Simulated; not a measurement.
Isoelectronic series with 23 electrons, all held in the configuration [Ar] 3d5, which need not be the ground one along the series. Calculated with a radial shooting solver on a logarithmic mesh with Libxc functionals: Dirac Kohn-Sham, PBE, spin-unpolarised, spherical densities, finite nucleus; open shells fill j = l - 1/2 first; Fermi nuclear charge, rms radius of each element as measured or else 0.836 A^(1/3) + 0.57 fm. Total energies (hartree) and mean radii <r> (bohr):

ion    E (hartree)   3d5/2    3d3/2   3p3/2    3p1/2
Ru21+  -4291.40325  0.3437   0.3411  0.3776   0.3690
In26+  -5474.39385  0.2941   0.2913  0.3268   0.3177
Xe31+  -6814.84401  0.2572   0.2542  0.2878   0.2781
Pr36+   -8318.5255  0.2286   0.2253  0.2570   0.2467
Gd41+   -9992.2583  0.2057   0.2023  0.2320   0.2209
Tm46+  -11844.3139  0.1870   0.1833  0.2113   0.1994
W51+   -13884.4013  0.1714   0.1675  0.1938   0.1811
Au56+  -16124.3818  0.1581   0.1540  0.1788   0.1653
Po61+  -18578.3837  0.1468   0.1424  0.1658   0.1514
Ac66+  -21263.9044  0.1369   0.1323  0.1545   0.1391
Pu71+  -24201.7989  0.1283   0.1234  0.1445   0.1280
Es76+  -27421.1759  0.1206   0.1155  0.1356   0.1180
Rf81+  -30953.9689  0.1138   0.1084  0.1276   0.1087
Mt86+  -34845.9308  0.1077   0.1021  0.1204   0.1001
Fl91+  -39154.5418  0.1022  0.09630  0.1138  0.09200

Time and hardware: 15 timed runs behind this took 0.09 to 0.1 s of wall time each (median 0.09 s), on one thread (processor not recorded).
